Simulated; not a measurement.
Spin polarisation of the 5f12 shell in Fm. Start: [Rn] 5f(up 6, down 6) 7s2; electrons of 5f are moved from spin down to spin up, other shells keep equal spins. Method: scalar-relativistic Kohn-Sham, r2SCAN, spin-polarised, spherical densities, finite nucleus; meta-GGA in the generalised Kohn-Sham scheme; Fermi nuclear charge, rms radius of each element as measured or else 0.836 A^(1/3) + 0.57 fm; computed with a radial shooting solver on a logarithmic mesh with Libxc functionals.

moment (Bohr magnetons) = 0: E - E(0) (eV) 0.000; e(5f up) (eV) -5.132; e(5f down) (eV) -5.132; 7s down minus up (eV) 0.000
moment (Bohr magnetons) = 0.5: E - E(0) (eV) -0.049; e(5f up) (eV) -5.324; e(5f down) (eV) -4.935; 7s down minus up (eV) 0.020
moment (Bohr magnetons) = 1: E - E(0) (eV) -0.194; e(5f up) (eV) -5.510; e(5f down) (eV) -4.733; 7s down minus up (eV) 0.041
moment (Bohr magnetons) = 1.5: E - E(0) (eV) -0.437; e(5f up) (eV) -5.692; e(5f down) (eV) -4.526; 7s down minus up (eV) 0.061
moment (Bohr magnetons) = 2: E - E(0) (eV) -0.778; e(5f up) (eV) -5.869; e(5f down) (eV) -4.314; 7s down minus up (eV) 0.082

At moment 2 the spin-polarisation energy is -0.778 eV and the 5f exchange splitting 1.555 eV, that is 0.778 eV per Bohr magneton; E = -I m^2/4 would give I = 0.778 eV.

Time and hardware: 5 timed runs behind this took 0.31 to 0.46 s of wall time each (median 0.32 s), on one thread (processor not recorded).
